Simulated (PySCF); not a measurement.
Cl$_{6}$W, singlet, geometry from GFN2-xTB (such geometries of metal compounds can be far from the true shape) (core potentials on W).

Here is a job for PySCF.
```python
from pyscf import gto, scf, dft

mol = gto.Mole()
mol.atom = '''
    W     0.00000000    0.00000000   -0.00000000
    Cl    2.02226489    0.85548730   -0.65573385
    Cl    0.66207550    0.11426121    2.19089048
    Cl   -0.66207550   -0.11426121   -2.19089048
    Cl   -2.02226489   -0.85548730    0.65573385
    Cl   -0.85058887    2.12284868    0.14633082
    Cl    0.85058887   -2.12284868   -0.14633082
'''
mol.basis = 'def2-sv(p)'
mol.ecp = {'W': 'def2-sv(p)'}
mol.verbose = 4
mol.build()

mf = dft.RKS(mol)
mf.xc = 'mn12l'
mf = mf.density_fit(auxbasis='def2-universal-jkfit')
mf.kernel()
```

Question: What does this run give for the Mulliken (on the basis functions themselves) charges in atom order, HOMO energy?

Answer: 
```json
{
 "Mulliken (on the basis functions themselves) charges in atom order": "W1 1.45, Cl2 -0.24, Cl3 -0.24, Cl4 -0.24, Cl5 -0.24, Cl6 -0.24, Cl7 -0.24",
 "HOMO energy": "-8.76 eV"
}
```
